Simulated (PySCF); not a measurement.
## Atomic charges by several schemes

Species: C4H7FO3.
Atom-mapped SMILES: `[F:1][CH2:2][O:3][CH:4]1[O:5][CH2:6][CH2:7][O:8]1` (hydrogens: H9, H10 on C2; H11 on C4; H12, H13 on C6; H14, H15 on C7)

Structure used (GFN2-xTB), in Å, numbered top down from 1:
```xyz
15
C4H7FO3 angstrom
F      3.0548    0.0087   -0.6720
C      2.2753   -0.0643    0.4568
O      1.1128    0.6441    0.2999
C      0.1783    0.0534   -0.5970
O     -0.8422    0.9390   -0.8123
C     -1.7457    0.7697    0.2715
C     -1.4776   -0.6748    0.7447
O     -0.3714   -1.0943   -0.0460
H      2.8393    0.4031    1.2706
H      2.0986   -1.1357    0.6385
H      0.6754   -0.1920   -1.5440
H     -2.7533    0.9239   -0.1146
H     -1.5271    1.4966    1.0594
H     -2.3048   -1.3567    0.5400
H     -1.2169   -0.7126    1.8065
```

Density: PBE0/pcSseg-1 (PySCF); schemes: Mulliken, IAO, Hirshfeld and ESP-fitted. The structure is a single GFN2-xTB conformer in the gas phase; no vibrational or solvent corrections.

Question: Atoms with like bonding are taken together and averaged. Do the Mulliken, IAO, Hirshfeld and ESP-fitted schemes agree on where the charge is highest?

Answer: All schemes agree: Mulliken C4 (+0.571); IAO C4 (+0.421); Hirshfeld C4 (+0.164); ESP-fitted C4 (+0.568).

Question: At which atom do the 4 schemes differ most?

Answer: At C4: from +0.164 (Hirshfeld) to +0.571 e (Mulliken), 0.407 e apart.

Question: Do the Mulliken, IAO, Hirshfeld and ESP-fitted schemes agree on where the charge is lowest?

Answer: The schemes don't all agree: Mulliken O3 (-0.502); IAO O3 (-0.406); Hirshfeld O3 (-0.158); ESP-fitted O5/O8 (-0.415).

Question: What partial charge does each atom carry?

Answer: In e; atoms taken as equivalent share a row and are averaged (×n: the atom named and its like, n in all):

```
   atom                               environment  Mulliken     IAO  Hirshfeld  ESP-fitted
     F1                            alkyl fluorine    -0.343  -0.337     -0.132      -0.260
     C2                            sp3 C–F carbon    +0.362  +0.215     +0.085      +0.239
     O3                              ether oxygen    -0.502  -0.406     -0.158      -0.374
     C4  sp3 carbon bearing three or more oxygens    +0.571  +0.421     +0.164      +0.568
  O5/O8                       cyclic ether oxygen    -0.494  -0.386     -0.148      -0.415
  C6/C7                sp3 carbon bound to oxygen    +0.022  -0.085     +0.001      +0.055
 H9/H10                        methylene hydrogen    +0.104  +0.143     +0.045      +0.075
    H11                          methine hydrogen    +0.136  +0.163     +0.051      +0.084
H12/H14                        methylene hydrogen    +0.130  +0.156     +0.053      +0.091
H13/H15                        methylene hydrogen    +0.126  +0.144     +0.044      +0.065
```

Mean size of the charges over all atoms: Mulliken 0.244 e, IAO 0.225 e, ESP-fitted 0.195 e, Hirshfeld 0.078 e. Each set sums to the total charge, 0, to within 0.001 e. The Hirshfeld scheme divides the density at each point in proportion to the densities of the neutral, spherically averaged free atoms. The ESP scheme is a least-squares fit of atom-centred charges to the potential on four shells outside the van der Waals surface, with the total charge fixed.

Some averages cover members that differ in this geometry: C6/C7, ESP-fitted +0.004 to +0.107; H9/H10, ESP-fitted +0.053 to +0.097; O5/O8, IAO -0.401 to -0.372; H13/H15, ESP-fitted +0.051 to +0.079 e.

Question: How many electrons does the Mulliken scheme count on C6?

Answer: Its own charge is +0.014 e, so Z − q = 5.986.

Question: How closely do the schemes follow one another over all atoms?

Answer: Correlation coefficient and root-mean-square difference: Mulliken with Hirshfeld 0.99, 0.214 e; IAO with Hirshfeld 0.99, 0.161 e; Mulliken with ESP-fitted 0.98, 0.072 e; Mulliken with IAO 0.97, 0.084 e; Hirshfeld with ESP-fitted 0.97, 0.166 e; IAO with ESP-fitted 0.94, 0.087 e.

The PBE0/pcSseg-1 NMR shielding run behind this (15 atoms in its input) needed 43 s (wall time) on one thread of Arm Neoverse N1, with a peak memory of 0.71 GiB. The host was shared with other jobs, which can slow a run.
